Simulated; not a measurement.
Np XI, configuration [Hg] 5f1 6p2 (the NIST ground configuration). Calculated with a radial shooting solver on a logarithmic mesh with Libxc functionals: Dirac Kohn-Sham, BLYP, spin-unpolarised, spherical densities, finite nucleus; open shells fill j = l - 1/2 first; Fermi nuclear charge, rms radius 5.7436 fm.

Normalised radial functions P(r) = r R(r) (large component), r in bohr:

r,5d3/2,6s1/2
0.001277,0.0001,0.0905
0.001475,0.0002,0.0982
0.001703,0.0003,0.1062
0.001967,0.0003,0.1143
0.002272,0.0005,0.1223
0.002624,0.0007,0.1300
0.00303,0.0009,0.1370
0.0035,0.0013,0.1431
0.004042,0.0018,0.1476
0.004668,0.0025,0.1501
0.00539,0.0034,0.1498
0.006225,0.0048,0.1460
0.00719,0.0068,0.1378
0.008303,0.0095,0.1245
0.009589,0.0133,0.1051
0.01107,0.0186,0.0791
0.01279,0.0260,0.0463
0.01477,0.0360,0.0068
0.01706,0.0497,-0.0382
0.0197,0.0680,-0.0866
0.02275,0.0921,-0.1349
0.02628,0.1232,-0.1784
0.03035,0.1624,-0.2107
0.03505,0.2103,-0.2248
0.04047,0.2665,-0.2139
0.04674,0.3292,-0.1726
0.05441,0.3974,-0.0946
0.06284,0.4565,0.0067
0.07258,0.4991,0.1216
0.08382,0.5114,0.2287
0.0968,0.4785,0.3010
0.1118,0.3874,0.3114
0.1291,0.2319,0.2420
0.1491,0.0182,0.0944
0.1722,-0.2305,-0.1035
0.1989,-0.4734,-0.2982
0.2297,-0.6571,-0.4225
0.2652,-0.7270,-0.4183
0.3063,-0.6440,-0.2626
0.3538,-0.3995,0.0136
0.4086,-0.0244,0.3272
0.4718,0.4146,0.5663
0.5449,0.8303,0.6303
0.6293,1.1388,0.4714
0.7268,1.2837,0.1178
0.8394,1.2532,-0.3325
0.9694,1.0809,-0.7486
1.119,0.8291,-1.0174
1.293,0.5647,-1.0832
1.493,0.3388,-0.9616
1.724,0.1767,-0.7245
1.991,0.0787,-0.4637
2.3,0.0294,-0.2503
2.656,0.0090,-0.1123
3.068,0.0022,-0.0406
3.543,0.0004,-0.0115
4.091,0.0001,-0.0025
4.725,0.0000,-0.0004

5d3/2: eigenvalue -249.23 eV, 2 radial nodes at r = 0.151, 0.412 bohr, <r> = 0.827 bohr, 90 % of the charge inside 1.20 bohr. 6s1/2: eigenvalue -176.72 eV, 5 radial nodes at r = 0.0151, 0.0623, 0.160, 0.352, 0.756 bohr, <r> = 1.31 bohr, 90 % of the charge inside 1.83 bohr.

Run time: the calculation behind this needed 0.2 s of wall time on one thread (processor not recorded).
